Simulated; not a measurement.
Tuning the range parameter of LC-ωPBE so that −HOMO meets the ionisation energy; basis def2-SVP. System: MnN tetracyanoporphyrin (C₂₄H₈MnN₉). Total charge 0; singlet. Geometry: r2SCAN-D4/def2-SVP. The ionised state is a doublet.

Geometry of the singlet:

Cartesian coordinates in Å:
```
N -5.4713 2.4895 0.3740
C -4.4124 2.0071 0.3030
C -3.1154 1.4144 0.2176
C -2.9877 0.2212 -0.5048
C -4.0950 -0.4443 -1.1400
C -3.5825 -1.5614 -1.7301
C -2.1715 -1.5581 -1.4446
N -1.8150 -0.4699 -0.6865
C -1.2932 -2.5585 -1.8803
C -1.8308 -3.6208 -2.6696
N -2.2701 -4.4885 -3.3123
C 0.0747 -2.5931 -1.5811
C 0.9533 -3.6516 -2.0056
C 2.1897 -3.3391 -1.5234
C 2.0439 -2.0955 -0.8130
N 0.7456 -1.6489 -0.8433
C 3.1034 -1.4476 -0.1652
C 4.3979 -2.0470 -0.2402
N 5.4540 -2.5370 -0.3003
C 2.9743 -0.2582 0.5632
C 4.0684 0.3711 1.2556
C 3.5559 1.4881 1.8458
C 2.1581 1.5210 1.5031
N 1.8059 0.4448 0.7262
C 1.2812 2.5252 1.9329
C 1.8162 3.5809 2.7328
N 2.2523 4.4417 3.3869
C -0.0887 2.5546 1.6419
C -0.9810 3.5752 2.1263
C -2.2174 3.2627 1.6440
C -2.0578 2.0571 0.8737
N -0.7550 1.6232 0.8841
H -5.1256 -0.0923 -1.1212
H -4.0989 -2.3302 -2.3035
H 0.6461 -4.5176 -2.5905
H 3.1230 -3.8916 -1.6245
H 5.0886 -0.0098 1.2821
H 4.0620 2.2282 2.4645
H -0.6846 4.4115 2.7581
H -3.1614 3.7856 1.7920
Mn 0.0694 0.1909 -0.3014
N 0.3513 0.9671 -1.5267
```

Single mean-field runs in def2-SVP are fitted with def2-universal-jkfit. The restricted singlet is unstable towards broken spin symmetry in Hartree–Fock (as tested in another run); at LC-ωPBE (ω = 0.10 bohr⁻¹)/def2-SVP, LC-ωPBE (ω = 0.15 bohr⁻¹)/def2-SVP, LC-ωPBE (ω = 0.20 bohr⁻¹)/def2-SVP, LC-ωPBE (ω = 0.30 bohr⁻¹)/def2-SVP this wasn't settled. At LC-ωPBE (ω = 0.20 bohr⁻¹)/def2-SVP, LC-ωPBE (ω = 0.30 bohr⁻¹)/def2-SVP the charge 1 doublet is spin-contaminated (final ⟨S²⟩ up to 0.91, 0.75 for a pure state).

```tsv
ω (1/bohr)	HOMO (eV)	LUMO (eV)	vertical IE (eV)	HOMO + IE (eV)
0.1	-7.00	-3.28	7.91	0.91
0.15	-7.76	-3.02	8.01	0.25
0.2	-8.15	-2.87	8.06	-0.09
0.3	-8.43	-2.75	8.02	-0.41
```

Task: Where does the tuning condition hold?

Result: Near ω = 0.19 bohr⁻¹, by linear interpolation.

Run times: 8 timed runs behind this (inputs of 42 atoms) needed 4.2 to 41 s of wall time each (median 8 s), on one NVIDIA H100 GPU, with 2 threads of AMD EPYC 7R13. Launch command: `dft run in.yaml --threads 2 --pin off --events-out ev --progress --plain --max-ram 31744MiB --backend cuda --devices 0, --max-vram 18GiB`. The hosts and some GPUs were shared, and the program was a development build.
